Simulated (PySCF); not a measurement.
Compound: C7H9Cl.
Numbering: `[CH2:1]=[CH:2][C:3](=[CH2:4])/[C:5]([CH3:6])=[CH:7]\[Cl:8]` (hydrogens: H9, H10 on C1; H11 on C2; H12, H13 on C4; H14, H15, H16 on C6; H17 on C7)

Computed, not measured: PySCF 2.14.0, density-fitted response routines, TDDFT CAM-B3LYP/def2-SVPD, vertical, gas phase, core orbitals frozen in the response. The structure is a single GFN2-xTB conformer in the gas phase; no vibrational or solvent corrections. Torsions of this conformer, `[CH2:1]=[CH:2][C:3](=[CH2:4])/[C:5]([CH3:6])=[CH:7]\[Cl:8]`: C1–C2–C3–C4 -179°, C2–C3–C5–C6 94°.

What does the calculation give for the low-lying excited states?

```
state  E (eV)  λ (nm)  ν̃ (cm⁻¹)       f  |μ| (D)   main configurations (H = HOMO, L = LUMO)
   S1    5.50   225.3      44390   0.020     0.98                     H-1→L (83%), H→L (15%)
   S2    5.83   212.5      47060   0.490     4.70                     H→L (82%), H-1→L (15%)
   S3    6.19   200.3      49920  0.0055     0.48                                H→L+1 (91%)
   S4    6.72   184.4      54220   0.013     0.73  H-1→L+3 (33%), H-1→L+2 (18%), H→L+2 (15%)
   S5    6.75   183.6      54460   0.294     3.39                              H-1→L+1 (80%)
   S6    6.81   182.1      54910  0.0063     0.49                   H→L+2 (49%), H→L+3 (20%)
   S7    7.00   177.2      56450   0.013     0.70               H-1→L+2 (48%), H-1→L+4 (27%)
   S8    7.24   171.2      58400  0.0033     0.34       H-4→L (42%), H-2→L (38%), H-3→L (9%)
```

Triplets (Tamm–Dancoff): T1 3.24 eV, H→L (90%); T2 4.19 eV, H-1→L+1 (78%); T3 5.05 eV, H-3→L (41%), H→L+6 (12%), H→L+8 (11%).

The lowest singlet comes at 225 nm (531 kJ/mol) in the ultraviolet; it is weak; its leading configuration is HOMO-1→LUMO (83%). The strongest level in the table is S2 at 5.83 eV (213 nm, f = 0.490). Löwdin shares by element: HOMO carbon 82% or more (atoms not listed hold the other 18%); LUMO carbon 78% or more (atoms not listed hold the other 22%). Weighted by f, the mean energy of these states is 6.19 eV. Of the 8 states listed, 5 reach f = 0.01 and none stays under 0.0005. The oscillator strengths of these states sum to 0.845; summed over the whole spectrum of an exact calculation they would give the number of electrons, 68 (Thomas–Reiche–Kuhn). The window holds the lowest 8 singlets.

Timing: the TDDFT CAM-B3LYP/def2-SVPD run behind this (17 atoms in its input) took 53 s (wall time) on one thread of Arm Neoverse V2, with a peak memory of 1 GiB. The host was shared with other jobs.
